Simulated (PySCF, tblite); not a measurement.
Isomers of C4H14NPSi, one GFN2-xTB conformer each. Single-point energies are computed at PBE0/pcSseg-1 (PySCF, gas phase, no added dispersion term), electronic only.

Question: Rank them by PBE0/pcSseg-1 energy, lowest first (kJ/mol).
A. `[CH3:1][CH2:2][CH2:3][N:4]([CH3:5])[SiH2:6][PH2:7]` with C1–C2–C3–N4 -179°, C2–C3–N4–C5 -78°, C3–N4–Si6–P7 176°, N4–Si6–P7–H -165° and -72°
B. `[CH3:1][CH:2]([CH3:3])[N:4]([CH3:5])[SiH2:6][PH2:7]` with C1–C2–N4–C5 -150°, C2–N4–Si6–P7 178°, N4–Si6–P7–H 180° and -87°

Answer: A (0.0), B (0.0).

Neighbours about 10 kJ/mol apart or less (CCCN(C)[SiH2]P and CC(C)N(C)[SiH2]P) can change places with a better method, another conformer or zero-point energy. GFN2-xTB itself gives, in the same order: 5.1, 0.0. GFN2-xTB puts CC(C)N(C)[SiH2]P lowest instead.

Question: Which frontier levels, dipoles and rotational constants go with these structures?

Answer: 
```csv
SMILES,"HOMO (eV, PBE0/pcSseg-1)",LUMO (eV),dipole (D),"A, B, C (MHz)"
CCCN(C)[SiH2]P,-6.32,0.50,1.29,"4310, 731.0, 668.3"
CC(C)N(C)[SiH2]P,-6.30,0.65,1.55,"3194, 949.7, 850.7"
```

Question: What happens when harmonic zero-point energies from GFN2-xTB frequencies are added?

Answer: 
```tsv
SMILES	ZPE (kJ/mol)	electronic (kJ/mol)	with ZPE (kJ/mol)
CCCN(C)[SiH2]P	449.6	0.0	0.7
CC(C)N(C)[SiH2]P	448.9	0.0	0.0
```

The zero-point energies span 0.7 kJ/mol. CC(C)N(C)[SiH2]P becomes the lowest.

Wall times with 21 atoms in the input: PBE0/pcSseg-1 NMR shielding in PySCF (2 runs), 36 to 37 s each. They ran on one thread of Arm Neoverse V2. The times give a sense of scale. The hosts were shared with other jobs, which can slow a run.
